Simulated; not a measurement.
Reaction (formal exchange of groups at a Zn–O bond): `F[SiH2][O][ZnH]` + `CO[SiH3]` → `[SiH3]O[CH2][ZnH]` + `O[SiH2]F`

Gas-phase electronic energies from the program, PBE0-D4/def2-TZVP geometries. CCSD(T)/CBS is the MP2 limit (def2-TZVPP, def2-QZVPP) plus CCSD(T) − MP2 in def2-TZVPP, frozen cores. DFT in def2-TZVPP. HSE06 is defined as in plane-wave codes. Scalar relativity is left out up to krypton. One conformer a species, not always the lowest.

CCSD(T)/CBS gives +1.24 eV.

Task: Another level gave +1.22 eV. Which?
A. r2SCAN-D4/def2-TZVPP
B. HSE06/def2-TZVPP
C. PBE/def2-TZVPP
D. HF/def2-TZVPP

Result: A. r2SCAN-D4 1.22, PBE 1.09, HF/def2-TZVPP 1.47, HSE06 1.15 eV.

Largest T1 diagnostic among the species: 0.015.

In def2-TZVPP, CCSD(T) changes the Hartree–Fock value by −0.23 eV (the triples alone add −0.03 eV) and MP2 changes it by −0.23 eV. From PBE to PBE0 (25 % exact exchange), in def2-TZVPP and without D4, ΔE moves by +0.07 eV.

CCSD(T)/CBS has its own doubt, a few kJ/mol, so smaller differences from it don't rank the levels.

Wall times of runs on species here (6 to 10 atoms): PBE0-D4/def2-TZVPP single point (4 runs), 1.4 to 2.9 s each; PBE0-D4/def2-TZVP vibrational analysis (4 runs), 38 s to 2.2 min each. They ran on 2 to 4 threads of AMD EPYC 9B14 or Arm Neoverse V2 (where recorded). Some hosts were shared, and the program was a development build.
